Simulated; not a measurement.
Results of a calculation; reference values are marked as such.
No, 102 electrons, occupied as [Rn] 5f14 7s2.

Code: a radial shooting solver on a logarithmic mesh with Libxc functionals. Model: scalar-relativistic Kohn-Sham, exchange-only LDA, spin-polarised, spherical densities, point nucleus.

Energy parts (eV):
part                   energy
total              -994951.19
kinetic            1238190.62
electron-nucleus  -2583144.36
Hartree             364797.16
exchange            -14794.61

Orbitals (lengths in bohr, moments of r in powers of bohr; <r^-3> diverges for s and p1/2):
| orbital | occ. | eigenvalue (eV) | <r^-3> | <1/r> |
|---|---|---|---|---|
| 1s | 2 | -150362.6 | - | 151.3 |
| 2s | 2 | -29292.22 | - | 35.65 |
| 2p | 6 | -23246.26 | 74790 | 27.62 |
| 3s | 2 | -7624.361 | - | 12.95 |
| 3p | 6 | -5987.247 | 18910 | 10.74 |
| 3d | 10 | -4805.129 | 1885 | 9.830 |
| 4s | 2 | -2049.023 | - | 5.673 |
| 4p | 6 | -1517.695 | 5248 | 4.811 |
| 4d | 10 | -1067.532 | 485.9 | 4.335 |
| 4f | 14 | -617.7758 | 112.7 | 3.995 |
| 5s | 2 | -472.6929 | - | 2.642 |
| 5p | 6 | -300.8716 | 1387 | 2.221 |
| 5d | 10 | -145.0972 | 108.1 | 1.866 |
| 6s | 2 | -62.9871 | - | 1.108 |
| 6p | 6 | -24.5925 | 194.5 | 0.8246 |
| 5f | 14 | -4.5947 | 13.10 | 1.276 |
| 7s | 2 | -3.4681 | - | 0.3283 |

The highest occupied level is 7s at -3.468 eV. The density falls to 0.001 e/bohr^3 at r = 4.96 bohr. For comparison, the ionisation energy in NIST's Atomic Spectra Database is 6.626 eV (measured). In exact Kohn-Sham theory the highest level is minus the ionisation energy, but local and semilocal functionals leave it too shallow, through self-interaction and a potential that decays too fast; potentials with the right tail come closer. Summed over all electrons, <r^2> = 86.14 bohr^2, which gives a Langevin (diamagnetic) susceptibility term of -68.2 x 10^-6 cm^3/mol.

Beside tabulated values, note that scalar-relativistic runs lack spin-orbit coupling.

Cost: the calculation behind this needed 0.46 s of wall time on one thread (processor not recorded).
